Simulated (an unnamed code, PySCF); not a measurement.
C3H11NOSi (SMILES CCN(C)[SiH2]O), singlet, geometry from GFN2-xTB, with bond 13-5 at 2.4 times its length. Base run: CASSCF(2,4)/STO-3G (PySCF).

Input for PySCF:
```python
from pyscf import gto, scf, mcscf
import numpy

mol = gto.M(
    atom='''
Si   -0.916916    0.255045   -1.029561
O    -2.404847    0.086200   -0.398050
N     0.256410    0.145188    0.223443
C    -0.000714    0.645248    1.552597
C     1.659157   -0.020352   -0.075407
C     2.265690   -1.250021    0.601274
H    -1.070293    1.556101   -1.679595
H    -0.585355   -0.824332   -1.961071
H    -2.623676   -0.684432    0.119181
H     0.542903    1.579699    1.737966
H     0.304600   -0.082201    2.310276
H    -1.063624    0.839290    1.669101
H     2.996130    2.132345    0.661862
H     1.765643   -0.123373   -1.156195
H     1.696687   -2.136240    0.331649
H     2.257724   -1.146336    1.683102
H     3.295097   -1.380565    0.277178
''',
    basis='sto-3g',
    charge=0,
    spin=0,
    verbose=4,
)

mf = scf.RHF(mol)
mf.kernel()
mc = mcscf.CASSCF(mf, 4, 2)
mc.fix_spin_(ss=0.0)
mc.kernel()
occ = numpy.linalg.eigvalsh(mc.fcisolver.make_rdm1(mc.ci, mc.ncas, mc.nelecas))[::-1]
ss = mc.fcisolver.spin_square(mc.ci, mc.ncas, mc.nelecas)[0]
print('natural occupations', occ.round(4), ' <S^2>', round(ss, 4))
```

Programs used: unnamed code, PySCF; a row that names a program was run with it.

Each row names what was changed in the base input (with any setting that the change needs).

| change | ΔE vs base (kcal/mol) | natural occupations | <S^2> of the state |
|---|---|---|---|
| base | 0.000 | 1.30 0.70 0.00 0.00 | 0.00 |
| start = MP2 natural orbitals | -0.003 | 1.30 0.70 0.00 0.00 | 0.00 |
| orbitals = fixed (CASCI) | [?] | 1.34 0.66 0.00 0.00 | 0.00 |
| state_average = 2 states | 10.52 | - | - |
| solver = newton | -0.003 | 1.30 0.70 0.00 0.00 | 0.00 |
| active space = 6 electrons, 8 orbitals | -17.29 | 1.99 1.98 1.30 0.70 0.02 0.01 0.00 0.00 | 0.00 |
| correction = SC-NEVPT2 | -163.1 | 1.30 0.70 0.00 0.00 | 0.00 |
| active space = 4 electrons, 6 orbitals | [?] | [?] | 0.00 |
| code = unnamed; correction = SC-NEVPT2, all electrons | -162.4 | - | - |
| code = unnamed | 0.019 | - | - |
| orbitals = fixed (CASCI); correction = SC-NEVPT2 | [?] | 1.34 0.66 0.00 0.00 | 0.00 |

**Question.** Complete the blanks.

**Answer.** 
- orbitals = fixed (CASCI), ΔE vs base (kcal/mol): 13.47
- active space = 4 electrons, 6 orbitals, ΔE vs base (kcal/mol): -7.40
- active space = 4 electrons, 6 orbitals, natural occupations: 1.99 1.30 0.70 0.01 0.00 0.00
- orbitals = fixed (CASCI); correction = SC-NEVPT2, ΔE vs base (kcal/mol): -166.2

Active orbitals are taken around the Fermi level unless the row says otherwise; CASSCF can end in different local minima, and two programs can end on different orbitals. State-averaged rows give the lowest state.

The unnamed code warned in this series: the state or the total is in doubt.
